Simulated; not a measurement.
# Which is lower?

The two ends of one reaction step of CH6S2Si, closed shell (PBE0-D4/def2-TZVP).

A:

```
10
angstrom
Si -0.3092 0.4763 -0.0023
S 1.4811 1.3826 -0.7425
S -1.5713 -0.2340 -1.5744
H -0.6260 -1.0181 -2.1207
H -1.1756 1.4672 0.6834
C 0.2553 -0.8652 1.1560
H 0.8405 2.2130 -1.5818
H 0.8551 -1.6084 0.6262
H -0.6102 -1.3681 1.5924
H 0.8603 -0.4454 1.9637
```

B:

Si1  (-0.832, 0.192, 0.096)
S2  (1.159, 1.180, -1.146)
S3  (-2.035, -0.448, -1.322)
H4  (1.162, 0.128, -1.985)
H5  (-1.039, 1.492, 0.800)
C6  (0.181, -0.923, 1.196)
H7  (0.310, 1.864, -1.934)
H8  (0.623, -1.743, 0.627)
H9  (-0.492, -1.365, 1.938)
H10  (0.963, -0.378, 1.730)
(Å)

Basis: def2-TZVPP; cores frozen in the correlated methods. B3LYP uses VWN-RPA correlation.

Question: Which structure is lower at CCSD(T), and by how much? (Judge from chemistry; the value comes from the calculation.)

Answer: The calculation gives: A, by 1.408 eV (electronic energy, against the other). By their contacts, A is CH₆S₂Si ([CH3][SiH]([SH])[SH]) and B is CH₆S₂Si ([CH3][SiH]([S])[SH2]).

All methods give the same order:

| method | E(B) − E(A) (eV) |
| --- | --- |
| SPW92 | 1.315 |
| PBE-D4 | 1.288 |
| BLYP-D4 | 1.253 |
| r2SCAN-D4 | 1.350 |
| B97M-V | 1.352 |
| PBE0-D4 | 1.388 |
| B3LYP-D4 | 1.343 |
| r2SCAN0-D4 | 1.414 |
| BHLYP-D4 | 1.447 |
| CAM-B3LYP-D4 | 1.420 |
| wB97X-V | 1.458 |
| wB97M-V | 1.396 |
| B2PLYP | 1.368 |
| PBE-QIDH | 1.441 |
| RPA on PBE | 1.380 |
| HF | 1.528 |
| MP2 | 1.392 |
| CCSD | 1.449 |
| CCSD(T) | 1.408 |

The T1 diagnostic stays at or below 0.013.

Labels in which every atom is bracketed show which atoms are joined, not bond orders.

For scale, one of the runs: CCSD(T)/def2-TZVPP, 241 basis functions (an equivalent command: `dft run in.yaml --threads 4`). Hardware: 4 CPU threads, shared host. Wall time 83 s; peak host memory 4.2 GiB.
